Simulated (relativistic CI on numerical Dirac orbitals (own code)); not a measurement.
**Energy levels of Ds XLI**

Method of calculation: Dirac-Coulomb-Breit CI, orbitals from a KLI potential per configuration, model QED (radiative potential, 1s self-energy scaled to tabulated hydrogen-like ionisation energies), unscaled Slater integrals (own radial code, finite nucleus).

CI space (outside the closed core [Kr] 4d10 4f14): 5s2 5p6 5d2, 5s2 5p6 5d 5f, 5s2 5p5 5d3, 5s2 5p6 5d 5g, 5s2 5p6 5d 6s, 5s2 5p5 5d2 5f, 5s 5p6 5d3, 5s2 5p6 5f 6s, 5s2 5p6 5d 6p, 5s2 5p5 5d2 5g, 5s 5p6 5d2 5f, 5s2 5p6 5f2, 5s2 5p5 5f3, 5s2 5p6 6s2, 5s2 5p5 5f 6s2. Double excitations out of closed p, d and f shells are left out; levels of such configurations are missing from the list, as are those of other unlisted configurations, and high levels can miss mixing partners. These lack a partner that the ground configuration has and come out too high: 5s2 5p5 5d2 5g, 5s 5p6 5d2 5f.

The lowest level is 5s2 5p6 5d2 3F_2, with 71 % of that term; Hund's rules for 5s2 5p6 5d2 give 3F with J = 2, in agreement.

| No. | Configuration | Term | J | E (cm⁻¹) | % | Next component (%) | jj configuration (%) |
| --- | --- | --- | --- | --- | --- | --- | --- |
| 1 | 5s2 5p6 5d2 | 3F | 2 | 0 | 71 | 25 1D | 5d3/2^2 (99) |
| 2 | 5s2 5p6 5d2 | 3P | 0 | 59947 | 67 | 33 1S | 5d3/2^2 (99) |
| 3 | 5s2 5p6 5d2 | 3F | 3 | 287436 | 100 |  | 5d3/2 5d5/2 (100) |
| 4 | 5s2 5p6 5d2 | 3P | 2 | 313342 | 50 | 27 1D | 5d3/2 5d5/2 (99) |
| 5 | 5s2 5p6 5d2 | 3P | 1 | 322798 | 99 |  | 5d3/2 5d5/2 (99) |
| 6 | 5s2 5p6 5d2 | 1G | 4 | 324422 | 74 | 26 3F | 5d3/2 5d5/2 (99) |
| 7 | 5s2 5p6 5d2 | 3F | 4 | 596105 | 74 | 26 1G | 5d5/2^2 (99) |
| 8 | 5s2 5p6 5d2 | 1D | 2 | 617127 | 47 | 46 3P | 5d5/2^2 (99) |
| 9 | 5s2 5p6 5d2 | 1S | 0 | 681987 | 67 | 33 3P | 5d5/2^2 (99) |
| 10 | 5p5 5d3(2D) | 3D° | 2 | 1293046 | 28 | 18 5F° | 5p3/2^3 5d3/2^3 (98) |
| 11 | 5p5 5d3(4F) | 5D° | 1 | 1310193 | 26 | 22 3P° | 5p3/2^3 5d3/2^3 (95) |
| 12 | 5p5 5d3(2D) | 3P° | 0 | 1316138 | 47 | 46 5D° | 5p3/2^3 5d3/2^3 (98) |
| 13 | 5p5 5d3(2D) | 3F° | 3 | 1327605 | 25 | 18 3G° | 5p3/2^3 5d3/2^3 (98) |
| 14 | 5p5 5d3(4F) | 5F° | 3 | 1549370 | 37 | 24 5D° | 5p3/2^3 5d3/2^2 5d5/2 (98) |
| 15 | 5p5 5d3(4P) | 5S° | 2 | 1566448 | 27 | 22 3P° | 5p3/2^3 5d3/2^2 5d5/2 (98) |
| 16 | 5p5 5d3(4F) | 5G° | 4 | 1568976 | 30 | 22 5F° | 5p3/2^3 5d3/2^2 5d5/2 (98) |
| 17 | 5p5 5d3(4F) | 5D° | 2 | 1584747 | 37 | 36 3F° | 5p3/2^3 5d3/2^2 5d5/2 (97) |
| 18 | 5p5 5d3(4F) | 5D° | 1 | 1587699 | 41 | 34 3D° | 5p3/2^3 5d3/2^2 5d5/2 (98) |
| 19 | 5p5 5d3(2F) | 3G° | 5 | 1595226 | 33 | 32 3H° | 5p3/2^3 5d3/2^2 5d5/2 (97) |
| 20 | 5p5 5d3(4F) | 5D° | 0 | 1595495 | 39 | 38 3P° | 5p3/2^3 5d3/2^2 5d5/2 (96) |
| 21 | 5p5 5d3(4F) | 3G° | 3 | 1597905 | 44 | 23 3F° | 5p3/2^3 5d3/2^2 5d5/2 (98) |
| 22 | 5p5 5d3(2G) | 3F° | 4 | 1598371 | 30 | 20 3H° | 5p3/2^3 5d3/2^2 5d5/2 (98) |
| 23 | 5p5 5d3(2G) | 3H° | 6 | 1600202 | 43 | 25 3I° | 5p3/2^3 5d3/2^2 5d5/2 (99) |
| 24 | 5p5 5d3(4F) | 3G° | 4 | 1621633 | 33 | 23 3F° | 5p3/2^3 5d3/2^2 5d5/2 (99) |
| 25 | 5p5 5d3(4P) | 3D° | 2 | 1625128 | 32 | 24 1D° | 5p3/2^3 5d3/2^2 5d5/2 (98) |
| 26 | 5p5 5d3(2P) | 3S° | 1 | 1625346 | 33 | 26 3P° | 5p3/2^3 5d3/2^2 5d5/2 (98) |
| 27 | 5p5 5d3(4F) | 3G° | 3 | 1630385 | 26 | 21 3F° | 5p3/2^3 5d3/2^2 5d5/2 (97) |
| 28 | 5p5 5d3(2G) | 3G° | 5 | 1651296 | 31 | 31 1H° | 5p3/2^3 5d3/2^2 5d5/2 (99) |
| 29 | 5p5 5d3(2D) | 3F° | 4 | 1671189 | 38 | 20 3G° | 5p3/2^3 5d3/2^2 5d5/2 (97) |
| 30 | 5p5 5d3(2D) | 3P° | 2 | 1682144 | 33 | 21 3D° | 5p3/2^3 5d3/2^2 5d5/2 (97) |
| 31 | 5p5 5d3(2H) | 3G° | 3 | 1690547 | 51 | 20 1F° | 5p3/2^3 5d3/2^2 5d5/2 (78) |
| 32 | 5p5 5d3(2D) | 3D° | 3 | 1715916 | 42 | 16 3F° | 5p3/2^3 5d3/2^2 5d5/2 (95) |
| 33 | 5p5 5d3(2G) | 3F° | 2 | 1725087 | 42 | 18 1D° | 5p3/2^3 5d3/2^2 5d5/2 (81) |
| 34 | 5p5 5d3(4P) | 3D° | 1 | 1759085 | 37 | 18 5F° | 5p3/2^3 5d3/2^2 5d5/2 (95) |
| 35 | 5p5 5d3(2F) | 3D° | 1 | 1777170 | 39 | 24 1P° | 5p3/2^3 5d3/2^2 5d5/2 (75) |
| 36 | 5p5 5d3(4F) | 5F° | 4 | 1842580 | 28 | 27 5D° | 5p3/2^3 5d3/2 5d5/2^2 (98) |
| 37 | 5p5 5d3(2D) | 3D° | 2 | 1857721 | 29 | 22 3F° | 5p3/2^3 5d3/2 5d5/2^2 (97) |
| 38 | 5p5 5d3(4F) | 5G° | 5 | 1860931 | 44 | 23 5F° | 5p3/2^3 5d3/2 5d5/2^2 (97) |
| 39 | 5p5 5d3(4F) | 5G° | 6 | 1876026 | 49 | 24 3I° | 5p3/2^3 5d3/2 5d5/2^2 (98) |
| 40 | 5p5 5d3(4P) | 5D° | 3 | 1886187 | 21 | 17 3G° | 5p3/2^3 5d3/2 5d5/2^2 (92) |
| 41 | 5p5 5d3(2P) | 3D° | 2 | 1886849 | 33 | 11 5D° | 5p3/2^3 5d3/2 5d5/2^2 (93) |
| 42 | 5p5 5d3(2D) | 3P° | 1 | 1891229 | 62 | 18 5D° | 5p3/2^3 5d3/2 5d5/2^2 (98) |
| 43 | 5p5 5d3(4F) | 3G° | 4 | 1891567 | 36 | 17 5D° | 5p3/2^3 5d3/2 5d5/2^2 (91) |
| 44 | 5p5 5d3(2H) | 3I° | 7 | 1897290 | 100 |  | 5p3/2^3 5d3/2 5d5/2^2 (100) |
| 45 | 5p5 5d3(4F) | 3G° | 5 | 1898248 | 38 | 34 3H° | 5p3/2^3 5d3/2 5d5/2^2 (97) |
| 46 | 5p5 5d3(2D) | 3F° | 4 | 1900800 | 40 | 22 3G° | 5p3/2^3 5d3/2 5d5/2^2 (81) |
| 47 | 5p5 5d3(2D) | 3D° | 3 | 1903040 | 50 | 14 3F° | 5p3/2^3 5d3/2 5d5/2^2 (93) |
| 48 | 5s2 5p6 5d 5f | 3H° | 4 | 1905228 | 67 | 18 1G° | 5d3/2 5f5/2 (87) |
| 49 | 5p5 5d3(2F) | 3G° | 5 | 1916635 | 56 | 18 1H° | 5p3/2^3 5d3/2 5d5/2^2 (89) |
| 50 | 5p5 5d3(2F) | 3F° | 3 | 1921588 | 35 | 30 3D° | 5p3/2^3 5d3/2 5d5/2^2 (96) |
| 51 | 5p5 5d3(2F) | 1G° | 4 | 1927385 | 38 | 22 3F° | 5p3/2^3 5d3/2 5d5/2^2 (98) |
| 52 | 5p5 5d3(2H) | 3H° | 6 | 1934311 | 68 | 25 1I° | 5p3/2^3 5d3/2 5d5/2^2 (100) |
| 53 | 5p5 5d3(4P) | 3D° | 1 | 1934789 | 56 | 16 1P° | 5p3/2^3 5d3/2 5d5/2^2 (99) |
| 54 | 5p5 5d3(2D) | 3P° | 0 | 1938901 | 78 | 19 5D° | 5p3/2^3 5d3/2 5d5/2^2 (98) |
| 55 | 5p5 5d3(2F) | 3F° | 2 | 1950063 | 39 | 38 1D° | 5p3/2^3 5d3/2 5d5/2^2 (97) |
| 56 | 5p5 5d3(4F) | 3G° | 3 | 1962139 | 21 | 19 5P° | 5p3/2^3 5d3/2 5d5/2^2 (83) |
| 57 | 5p5 5d3(2D) | 3F° | 4 | 1977635 | 47 | 33 3G° | 5p3/2^3 5d3/2 5d5/2^2 (92) |
| 58 | 5p5 5d3(2D) | 3P° | 2 | 1979470 | 22 | 16 1D° | 5p3/2^3 5d3/2 5d5/2^2 (69) |
| 59 | 5s2 5p6 5d 5f | 3F° | 2 | 1986945 | 30 | 28 1D° | 5d3/2 5f5/2 (66) |
| 60 | 5p5 5d3(2F) | 3G° | 5 | 1989668 | 39 | 31 1H° | 5p3/2^3 5d3/2 5d5/2^2 (84) |
| 61 | 5p5 5d3(2D) | 3P° | 1 | 2002023 | 39 | 33 3D° | 5p3/2^3 5d3/2 5d5/2^2 (96) |
| 62 | 5p5 5d3(2D) | 3F° | 3 | 2015230 | 37 | 29 1F° | 5p3/2^3 5d3/2 5d5/2^2 (91) |
| 63 | 5p5 5d3(2F) | 3D° | 2 | 2025115 | 40 | 17 1D° | 5p3/2^3 5d3/2 5d5/2^2 (83) |
| 64 | 5p5 5d3(2G) | 3F° | 3 | 2030846 | 32 | 17 1F° | 5p3/2^3 5d3/2 5d5/2^2 (76) |
| 65 | 5p5 5d3(2D) | 3D° | 2 | 2031275 | 43 | 19 1D° | 5p3/2^3 5d3/2 5d5/2^2 (95) |
| 66 | 5s2 5p6 5d 5f | 3H° | 4 | 2041923 | 21 | 20 1G° | 5p3/2^3 5d3/2 5d5/2^2 (41) |
| 67 | 5p5 5d3(2D) | 3P° | 1 | 2043844 | 39 | 30 3D° | 5p3/2^3 5d3/2 5d5/2^2 (76) |
| 68 | 5p5 5d3(2D) | 3P° | 0 | 2048990 | 70 | 17 5s2 5p6 5d 5f 3P° | 5p3/2^3 5d3/2 5d5/2^2 (82) |
| 69 | 5p5 5d3(4F) | 3D° | 2 | 2077737 | 40 | 14 5F° | 5p3/2^3 5d3/2 5d5/2^2 (81) |
| 70 | 5p5 5d3(4P) | 3S° | 1 | 2078063 | 26 | 18 3D° | 5p3/2^3 5d3/2 5d5/2^2 (65) |

Energies count from the lowest computed level; ° marks odd parity. Percentages are summed over parent terms; the parents shown are those of the largest component, closed shells are left out there. Filled j subshells are mostly left out of the jj labels.

The mean weight of the leading LS term, summed over parents, in these 70 levels is 44 %, and that of the leading jj configuration (from the same eigenvectors) 92 %, so jj coupling describes them better and the LS labels are nominal.

At this charge energies of transitions that change n are usually good to better than 1 %, and those within a shell (Δn = 0) to a few per cent. Terms inside the open d or f shell come out 10 to 20 % too wide with unscaled integrals.

LS names give the leading component of a level, which can be under half, so a name can repeat, a term be missing and a line seem to break the LS rules.

Time and hardware: the calculation behind this needed 2.7 s of wall time on one thread of Arm Neoverse N1. The host was shared, so the time is rough.
